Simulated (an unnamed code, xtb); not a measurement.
One start, two levels: Cl2H4O2Si2 (intended: SMILES O[Si@H](Cl)O[SiH2]Cl), force-field geometry of the drawing.

```xyz
10

O      0.2729    -0.2347     1.9166
Si     0.1454    -1.1233     0.4514
Cl     2.0010    -1.1748    -0.5291
O     -1.0874    -0.4584    -0.5573
Si    -0.6681     1.1790    -0.9045
Cl     0.3850     1.2701    -2.7131
H      0.9577    -0.7184     2.4434
H     -0.2272    -2.5073     0.7797
H     -1.9058     1.9587    -1.0511
H      0.1265     1.8091     0.1638
```
Charge 0, spin multiplicity 1.

With GFN2-xTB in xtb the first stationary point (very flat minimum (lowest mode 7 cm⁻¹; its symmetry is not resolved)) lies 108.7 kJ/mol below the start; the intended bonds are there; point group C1.

**Question.** What does PBE0/def2-TZVP, restricted as run in the unnamed code give from the same start?

**Answer.** The same connectivity: the first stationary point (very flat minimum (lowest mode 0 cm⁻¹; its symmetry is not resolved)) lies 75.2 kJ/mol below the start; the intended bonds are there; point group C1.
Bond lengths (Å): O1–Si2 1.627, O1–H7 0.958, Si2–Cl3 2.051, Si2–O4 1.615, Si2–H8 1.469, O4–Si5 1.629, Si5–Cl6 2.046, Si5–H9 1.475, Si5–H10 1.478; angles (°): Si2–O1–H7 118.5, O1–Si2–Cl3 109.2, O1–Si2–O4 107.7, O1–Si2–H8 112.9, Cl3–Si2–O4 110.9, Cl3–Si2–H8 107.9, O4–Si2–H8 108.3, Si2–O4–Si5 149.0, O4–Si5–Cl6 109.7, O4–Si5–H9 108.1, O4–Si5–H10 110.7, Cl6–Si5–H9 107.9, Cl6–Si5–H10 107.7, H9–Si5–H10 112.6. PBE0: Another start of this set ends 4.11 kJ/mol lower at this level (same bonds; that end against this one: another conformation, Cl–Si–O–Si torsions 38/52° against 53/96°; C1). Bonds are judged by distance (1.2 times the sum of covalent radii, 1.32 for bridging hydrogen, 1.5 where pieces are held stiffly; atoms across a flat four-ring of two O, N, S or halogen bridges, and doubly bridged s-block atoms, are not joined).
